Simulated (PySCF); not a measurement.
PySCF input for Be2F2, SMILES [F][Be][Be][F], M06-2X/def2-TZVPD. The structure is a stationary point at PBE0-D3(BJ)/def2-TZVP. The values are those of a single conformer.

```python
import numpy as np
from pyscf import gto, scf, dft, lo
from pyscf.data import radii
from pyscf.prop.polarizability import rks as pol

mol = gto.M(
    atom='''
    F     0.00000000    0.00000000   -2.39698862
    Be    0.00000000    0.00000000   -1.02624739
    Be    0.00000000    0.00000000    1.02624739
    F     0.00000000    0.00000000    2.39698862
    ''',
    basis='def2-TZVPD',
    charge=0,
    spin=0,
    symmetry=True,
    symmetry_subgroup='D2h',
    max_memory=1600,
    verbose=4,
)
mf = dft.RKS(mol, xc='m06-2x').density_fit(auxbasis='def2-universal-jkfit')
mf.grids.level = 4
mf.conv_tol = 1e-10
mf.max_cycle = 100
mf.kernel()
mf.analyze()

# [left out here: the lines that compute and print the populations, bond orders and multipoles]
```

Program output:

```
PySCF version 2.14.0

[INPUT] verbose = 4
[INPUT] num. atoms = 4
[INPUT] num. electrons = 26
[INPUT] charge = 0
[INPUT] spin (= nelec alpha-beta = 2S) = 0
[INPUT] symmetry True subgroup D2h
[INPUT] Mole.unit = angstrom
[INPUT] Symbol           X                Y                Z      unit          X                Y                Z       unit  Magmom
[INPUT]  1 F      0.000000000000   0.000000000000  -2.396988620000 AA    0.000000000000   0.000000000000  -4.529652015499 Bohr   0.0
[INPUT]  2 Be     0.000000000000   0.000000000000  -1.026247390000 AA    0.000000000000   0.000000000000  -1.939326503150 Bohr   0.0
[INPUT]  3 Be     0.000000000000   0.000000000000   1.026247390000 AA    0.000000000000   0.000000000000   1.939326503150 Bohr   0.0
[INPUT]  4 F      0.000000000000   0.000000000000   2.396988620000 AA    0.000000000000   0.000000000000   4.529652015499 Bohr   0.0

nuclear repulsion = 51.9920036394441
point group symmetry = Dooh, use subgroup D2h
symmetry origin: [0. 0. 0.]
symmetry axis x: [1. 0. 0.]
symmetry axis y: [0. 1. 0.]
symmetry axis z: [0. 0. 1.]
num. orbitals of irrep Ag = 29
num. orbitals of irrep B1g = 5
num. orbitals of irrep B2g = 14
num. orbitals of irrep B3g = 14
num. orbitals of irrep Au = 5
num. orbitals of irrep B1u = 29
num. orbitals of irrep B2u = 14
num. orbitals of irrep B3u = 14
number of shells = 48
number of NR pGTOs = 172
number of NR cGTOs = 124
basis = def2-TZVPD
ecp = {}


******** <class 'pyscf.df.df_jk.DFSymAdaptedRKS'> ********
method = DFSymAdaptedRKS
initial guess = minao
damping factor = 0
level_shift factor = 0
DIIS = <class 'pyscf.scf.diis.CDIIS'>
diis_start_cycle = 1
diis_space = 8
diis_damp = 0
SCF conv_tol = 1e-10
SCF conv_tol_grad = None
SCF max_cycles = 100
direct_scf = False
XC library pyscf.dft.libxc version 7.1.2
    S. Lehtola, C. Steigemann, M. J. T. Oliveira, and M. A. L. Marques,  SoftwareX 7, 1–5 (2018)
XC functionals = m06-2x
    Y. Zhao and D. G. Truhlar,  Theor. Chem. Acc. 120, 215 (2008)
[...]
MO #13 (Ag #5), energy= -0.343012781222129 occ= 2
MO #14 (B2u #2), energy= -0.031801026084563 occ= 0
MO #15 (B3u #2), energy= -0.0318010260845629 occ= 0
MO #16 (B1u #5), energy= 0.0073970444494703 occ= 0
MO #17 (Ag #6), energy= 0.0118723909156958 occ= 0
MO #18 (B2u #3), energy= 0.0460410199825136 occ= 0
MO #19 (B3u #3), energy= 0.0460410199825115 occ= 0
MO #20 (B2g #2), energy= 0.0460543405890117 occ= 0
MO #21 (B3g #2), energy= 0.0460543405890145 occ= 0
MO #22 (Ag #7), energy= 0.056983720382791 occ= 0
MO #23 (B1u #6), energy= 0.0634925114012708 occ= 0
MO #24 (B1u #7), energy= 0.125672548628822 occ= 0
MO #25 (B2g #3), energy= 0.133682959484163 occ= 0
MO #26 (B3g #3), energy= 0.133682959484167 occ= 0
MO #27 (B2u #4), energy= 0.163479156540776 occ= 0
MO #28 (B3u #4), energy= 0.163479156540784 occ= 0
MO #29 (Ag #8), energy= 0.167061852141675 occ= 0
MO #30 (B1u #8), energy= 0.1792575811139 occ= 0
MO #31 (B2g #4), energy= 0.208259730665398 occ= 0
MO #32 (B3g #4), energy= 0.208259730665384 occ= 0
MO #33 (Ag #9), energy= 0.209726174531904 occ= 0
MO #34 (Ag #10), energy= 0.277110899744755 occ= 0
MO #35 (B2u #5), energy= 0.29437881556517 occ= 0
MO #36 (B3u #5), energy= 0.294378815565162 occ= 0
MO #37 (B1u #9), energy= 0.295921919921113 occ= 0
MO #38 (Ag #11), energy= 0.319814505991522 occ= 0
MO #39 (B1g #1), energy= 0.319814522768815 occ= 0
MO #40 (B2g #5), energy= 0.342457697860712 occ= 0
MO #41 (B3g #5), energy= 0.342457697860718 occ= 0
MO #42 (B1u #10), energy= 0.413105028011862 occ= 0
MO #43 (B1u #11), energy= 0.413741853650996 occ= 0
MO #44 (Au #1), energy= 0.413741955928379 occ= 0
MO #45 (Ag #12), energy= 0.490103779596353 occ= 0
MO #46 (B1u #12), energy= 0.499547192462607 occ= 0
MO #47 (B2u #6), energy= 0.528134926034774 occ= 0
MO #48 (B3u #6), energy= 0.528134926034776 occ= 0
MO #49 (Ag #13), energy= 0.538108621866314 occ= 0
MO #50 (Ag #14), energy= 0.567409191088959 occ= 0
MO #51 (B1g #2), energy= 0.567409364928928 occ= 0
MO #52 (Au #2), energy= 0.680455213214434 occ= 0
MO #53 (B1u #13), energy= 0.680455388304047 occ= 0
MO #54 (Ag #15), energy= 0.70775270522568 occ= 0
MO #55 (B2u #7), energy= 0.725275450879863 occ= 0
MO #56 (B3u #7), energy= 0.725275450879871 occ= 0
MO #57 (B1u #14), energy= 0.743903945156061 occ= 0
MO #58 (B2g #6), energy= 0.745763011965015 occ= 0
MO #59 (B3g #6), energy= 0.745763011964997 occ= 0
MO #60 (B1u #15), energy= 0.786744230863056 occ= 0
MO #61 (B2g #7), energy= 0.81819810193932 occ= 0
MO #62 (B3g #7), energy= 0.818198101939314 occ= 0
MO #63 (B1u #16), energy= 1.01740837394726 occ= 0
MO #64 (B2u #8), energy= 1.03594382626437 occ= 0
MO #65 (B3u #8), energy= 1.03594382626438 occ= 0
MO #66 (Ag #16), energy= 1.22070502383199 occ= 0
MO #67 (Ag #17), energy= 1.23581620782464 occ= 0
MO #68 (B1u #17), energy= 1.26150631903965 occ= 0
MO #69 (B2g #8), energy= 1.3164031754745 occ= 0
MO #70 (B3g #8), energy= 1.31640317547439 occ= 0
MO #71 (Ag #18), energy= 1.42896565766073 occ= 0
MO #72 (B1u #18), energy= 1.53568001886143 occ= 0
MO #73 (B1g #3), energy= 2.28625221025444 occ= 0
MO #74 (Ag #19), energy= 2.28626367106507 occ= 0
MO #75 (B2u #9), energy= 2.28743573675395 occ= 0
MO #76 (B3u #9), energy= 2.28743573675395 occ= 0
MO #77 (Au #3), energy= 2.289172838099 occ= 0
MO #78 (B1u #19), energy= 2.28918429203444 occ= 0
MO #79 (B2g #9), energy= 2.39520854463756 occ= 0
MO #80 (B3g #9), energy= 2.39520854463755 occ= 0
MO #81 (B1u #20), energy= 2.70465087591575 occ= 0
MO #82 (Ag #20), energy= 2.71200674441947 occ= 0
MO #83 (B2u #10), energy= 3.41891829824999 occ= 0
MO #84 (B3u #10), energy= 3.41891829824999 occ= 0
MO #85 (B2g #10), energy= 3.49300188600174 occ= 0
MO #86 (B3g #10), energy= 3.49300188600173 occ= 0
MO #87 (B1u #21), energy= 3.60531570797546 occ= 0
MO #88 (Ag #21), energy= 3.82427023514052 occ= 0
MO #89 (Ag #22), energy= 4.23891195106965 occ= 0
MO #90 (B1u #22), energy= 4.29399978994359 occ= 0
MO #91 (B2g #11), energy= 5.6630759880052 occ= 0
MO #92 (B3g #11), energy= 5.6630759880052 occ= 0
MO #93 (B2u #11), energy= 5.74359626986957 occ= 0
MO #94 (B3u #11), energy= 5.74359626986958 occ= 0
MO #95 (Ag #23), energy= 6.49069777984863 occ= 0
MO #96 (B1u #23), energy= 6.56520841084764 occ= 0
MO #97 (B1g #4), energy= 6.90573999639424 occ= 0
MO #98 (Ag #24), energy= 6.90581719763151 occ= 0
MO #99 (Au #4), energy= 6.91110713743827 occ= 0
MO #100 (B1u #24), energy= 6.91118441171697 occ= 0
MO #101 (B2g #12), energy= 6.92581090242502 occ= 0
MO #102 (B3g #12), energy= 6.92581090242502 occ= 0
MO #103 (B2u #12), energy= 6.92581091306391 occ= 0
MO #104 (B3u #12), energy= 6.92581091306392 occ= 0
MO #105 (B2u #13), energy= 6.9580134732321 occ= 0
MO #106 (B3u #13), energy= 6.95801347323211 occ= 0
MO #107 (B2g #13), energy= 6.9883187395508 occ= 0
MO #108 (B3g #13), energy= 6.98831873955079 occ= 0
MO #109 (B1u #25), energy= 7.18008613194719 occ= 0
MO #110 (Ag #25), energy= 7.26989109950954 occ= 0
MO #111 (Ag #26), energy= 7.69205066135182 occ= 0
MO #112 (B1u #26), energy= 8.36445621704941 occ= 0
MO #113 (Ag #27), energy= 8.46097803181016 occ= 0
MO #114 (B1g #5), energy= 8.46113172162247 occ= 0
MO #115 (B1u #27), energy= 8.462661307576 occ= 0
MO #116 (Au #5), energy= 8.46281524382542 occ= 0
MO #117 (B2u #14), energy= 8.46925832931677 occ= 0
MO #118 (B3u #14), energy= 8.46925832931678 occ= 0
MO #119 (B2g #14), energy= 8.52721402802784 occ= 0
MO #120 (B3g #14), energy= 8.52721402802784 occ= 0
MO #121 (B1u #28), energy= 8.78770758000491 occ= 0
MO #122 (Ag #28), energy= 8.82661108531439 occ= 0
MO #123 (Ag #29), energy= 57.3166066678837 occ= 0
MO #124 (B1u #29), energy= 57.3855892851271 occ= 0
 ** Mulliken pop on meta-lowdin orthogonal AOs  **
 ** Mulliken pop  **
pop of  0 F 1s            1.99999
pop of  0 F 2s            1.94025
pop of  0 F 3s            0.02359
pop of  0 F 4s            0.00216
pop of  0 F 5s            0.00063
pop of  0 F 6s            0.00086
pop of  0 F 2px           1.96165
pop of  0 F 2py           1.96165
pop of  0 F 2pz           1.92049
pop of  0 F 3px           0.00516
pop of  0 F 3py           0.00516
pop of  0 F 3pz           0.00062
pop of  0 F 4px           0.00015
pop of  0 F 4py           0.00015
pop of  0 F 4pz           0.00990
pop of  0 F 5px           0.00064
pop of  0 F 5py           0.00064
pop of  0 F 5pz           0.00262
pop of  0 F 3dxy          0.00000
pop of  0 F 3dyz          0.00342
pop of  0 F 3dz^2         0.00630
pop of  0 F 3dxz          0.00342
pop of  0 F 3dx2-y2       0.00000
pop of  0 F 4dxy          0.00000
pop of  0 F 4dyz          0.00229
pop of  0 F 4dz^2         0.00130
pop of  0 F 4dxz          0.00229
pop of  0 F 4dx2-y2       0.00000
pop of  0 F 5dxy          0.00000
pop of  0 F 5dyz          0.00134
pop of  0 F 5dz^2         0.00435
pop of  0 F 5dxz          0.00134
pop of  0 F 5dx2-y2       0.00000
pop of  0 F 4f-3          0.00000
pop of  0 F 4f-2          0.00000
pop of  0 F 4f-1          0.00007
pop of  0 F 4f+0          0.00027
pop of  0 F 4f+1          0.00007
pop of  0 F 4f+2          0.00000
pop of  0 F 4f+3          0.00000
pop of  1 Be 1s           1.99987
pop of  1 Be 2s           0.94373
pop of  1 Be 3s           0.00529
pop of  1 Be 4s           0.00120
pop of  1 Be 5s           0.00150
pop of  1 Be 2px          0.01774
pop of  1 Be 2py          0.01774
pop of  1 Be 2pz          0.08816
pop of  1 Be 3px          0.00417
pop of  1 Be 3py          0.00417
pop of  1 Be 3pz          0.02859
pop of  1 Be 4px          0.00001
pop of  1 Be 4py          0.00001
pop of  1 Be 4pz          0.00120
pop of  1 Be 5px          0.00113
pop of  1 Be 5py          0.00113
pop of  1 Be 5pz          0.00385
pop of  1 Be 3dxy         0.00000
pop of  1 Be 3dyz         0.00222
pop of  1 Be 3dz^2        0.01329
pop of  1 Be 3dxz         0.00222
pop of  1 Be 3dx2-y2      0.00000
pop of  2 Be 1s           1.99987
pop of  2 Be 2s           0.94373
pop of  2 Be 3s           0.00529
pop of  2 Be 4s           0.00120
pop of  2 Be 5s           0.00150
pop of  2 Be 2px          0.01774
pop of  2 Be 2py          0.01774
pop of  2 Be 2pz          0.08816
pop of  2 Be 3px          0.00417
pop of  2 Be 3py          0.00417
pop of  2 Be 3pz          0.02859
pop of  2 Be 4px          0.00001
pop of  2 Be 4py          0.00001
pop of  2 Be 4pz          0.00120
pop of  2 Be 5px          0.00113
pop of  2 Be 5py          0.00113
pop of  2 Be 5pz          0.00385
pop of  2 Be 3dxy         0.00000
pop of  2 Be 3dyz         0.00222
pop of  2 Be 3dz^2        0.01329
pop of  2 Be 3dxz         0.00222
pop of  2 Be 3dx2-y2      0.00000
pop of  3 F 1s            1.99999
pop of  3 F 2s            1.94025
pop of  3 F 3s            0.02359
pop of  3 F 4s            0.00216
pop of  3 F 5s            0.00063
pop of  3 F 6s            0.00086
pop of  3 F 2px           1.96165
pop of  3 F 2py           1.96165
pop of  3 F 2pz           1.92049
pop of  3 F 3px           0.00516
pop of  3 F 3py           0.00516
pop of  3 F 3pz           0.00062
pop of  3 F 4px           0.00015
pop of  3 F 4py           0.00015
pop of  3 F 4pz           0.00990
pop of  3 F 5px           0.00064
pop of  3 F 5py           0.00064
pop of  3 F 5pz           0.00262
pop of  3 F 3dxy          0.00000
pop of  3 F 3dyz          0.00342
pop of  3 F 3dz^2         0.00630
pop of  3 F 3dxz          0.00342
pop of  3 F 3dx2-y2       0.00000
pop of  3 F 4dxy          0.00000
pop of  3 F 4dyz          0.00229
pop of  3 F 4dz^2         0.00130
pop of  3 F 4dxz          0.00229
pop of  3 F 4dx2-y2       0.00000
pop of  3 F 5dxy          0.00000
pop of  3 F 5dyz          0.00134
pop of  3 F 5dz^2         0.00435
pop of  3 F 5dxz          0.00134
pop of  3 F 5dx2-y2       0.00000
pop of  3 F 4f-3          0.00000
pop of  3 F 4f-2          0.00000
pop of  3 F 4f-1          0.00007
pop of  3 F 4f+0          0.00027
pop of  3 F 4f+1          0.00007
pop of  3 F 4f+2          0.00000
pop of  3 F 4f+3          0.00000
 [note: PySCF takes these on meta-Lowdin orbitals]
 ** Mulliken atomic charges  **
charge of    0F =     -0.86278
charge of    1Be =      0.86278
charge of    2Be =      0.86278
charge of    3F =     -0.86278
Dipole moment(X, Y, Z, Debye):  0.00000,  0.00000,  0.00000
Mulliken charges [-0.0803  0.0803  0.0803 -0.0803] spin [0. 0. 0. 0.]
lowdin charges [-0.3283  0.3283  0.3283 -0.3283] spin [0. 0. 0. 0.]
meta_lowdin charges [-0.8628  0.8628  0.8628 -0.8628] spin [0. 0. 0. 0.]
IAO charges [-0.9241  0.9241  0.9241 -0.9241] spin [0. 0. 0. 0.]
bond order F1-Be2: Mayer 1.629, Wiberg (Lowdin) 1.627
bond order F1-Be3: Mayer 0.078, Wiberg (Lowdin) 0.155
bond order Be2-Be3: Mayer 0.830, Wiberg (Lowdin) 0.779
bond order Be2-F4: Mayer 0.078, Wiberg (Lowdin) 0.155
bond order Be3-F4: Mayer 1.629, Wiberg (Lowdin) 1.627
dipole / D [ 0.  0. -0.] traceless quadrupole (Buckingham) / D A [[  7.7376   0.       0.    ]
 [  0.       7.7376   0.    ]
 [  0.       0.     -15.4753]]
ESP charges [-0.3373  0.3373  0.3373 -0.3373]
Isotropic polarizability 33.6630460251
Polarizability anisotropy 3.64178592111
```

The run converged.

Cost: around 40 core-seconds (rough).
